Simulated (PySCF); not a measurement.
## ReO3(CN): from a saddle point downhill

PySCF 2.14.0, RKS B3LYP, Re def2-SVP with ECP60, O def2-SVP, C def2-SVP, N def2-SVP; non-relativistic Hamiltonian with scalar-relativistic core potentials where named; density fitting; no spin-orbit coupling. Relaxed within the symmetry of its start, the geometry (C2v) is

```xyz
6

Re    0.0000    0.2875    0.0000
O     1.5913   -0.4218    0.0000
O     0.0000    1.9855    0.0000
O    -1.5913   -0.4218    0.0000
C     0.0000   -2.1416    0.0000
N     0.0000   -3.3073    0.0000
```

and its lowest harmonic modes are -319, -299, 105, 183, 185, 202 cm⁻¹ (negative: unstable). It was moved along the lowest mode and relaxed again, within the group Cs that the move left.

(1) Where does it end, and how much lower?

(2) How do the contacts change?

(3) Is the end a minimum?

State: singlet.

Results:

(1) In C3v, 5.063 eV lower, after 24 steps:
```xyz
6

Re    0.0000   -0.0954   -0.2385
O     1.4044    0.0788   -1.1862
O     0.0000    0.9990    1.0667
O    -1.4044    0.0788   -1.1862
C     0.0000   -2.0018    0.5383
N     0.0000   -3.0789    0.9797
```

(2) 
```
    contact  saddle (Å)  end (Å)
 Re1–O2 (O)       1.742    1.703
 Re1–O3 (O)       1.698    1.703
 Re1–O4 (O)       1.742    1.703
Re1–C5 (CN)       2.429    2.059
```


(3) Yes; lowest modes 132, 132, 265, 325, 325, 340 cm⁻¹.

Timing: 4 timed runs behind this (inputs of 6 atoms) needed 37 to 74 s of wall time each, on 2 threads of Intel Xeon 6975P-C (Granite Rapids). The hosts were shared with other jobs.
